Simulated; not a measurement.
CH$_{8}$N$_{2}$SSi (`NC(N)([SiH3])S`), relaxed with RKS PBE-D4/def2-SVP in the Gaussian-basis code of the program from a rough embedded geometry. The force threshold is 0.03 eV/Å; the program also tests the step.

The species carries charge 0 and has multiplicity 1.

Start:

```xyz
13

N     0.715   -0.992    1.046
C    -0.048   -0.256    0.165
N    -1.216    0.016    0.936
Si    0.805    1.336   -0.481
S    -0.465   -1.268   -1.259
H     1.573   -1.400    0.532
H     0.222   -1.861    1.292
H    -1.943    0.451    0.262
H    -1.671   -0.892    1.213
H     2.074    0.973   -1.135
H     1.158    2.226    0.713
H    -0.061    2.053   -1.386
H    -1.142   -0.388   -1.897
```

(1) By how much does the energy fall, and how many steps does the optimiser take? (Estimate.)

(2) Which bonds change most? (Estimate.)

(3) Give the relaxed structure. (Estimate.)

Results:

(1) The calculation gave: 0.77 eV, in 8 steps, 1 of them rejected.

(2) The program gave: C2–S5 from 1.796 to 1.995 Å; S5–H13 from 1.281 to 1.364 Å; Si4–H12 from 1.443 to 1.505 Å; N3–H8 from 1.083 to 1.025 Å.

(3) The program gave:
```xyz
13

N     0.805   -1.045    1.036
C    -0.079   -0.275    0.212
N    -1.273    0.050    0.922
Si    0.815    1.309   -0.404
S    -0.421   -1.328   -1.448
H     1.652   -1.314    0.522
H     0.357   -1.914    1.361
H    -1.915    0.602    0.344
H    -1.783   -0.801    1.203
H     2.098    0.910   -1.074
H     1.117    2.243    0.737
H    -0.089    2.010   -1.382
H    -1.285   -0.447   -2.030
```
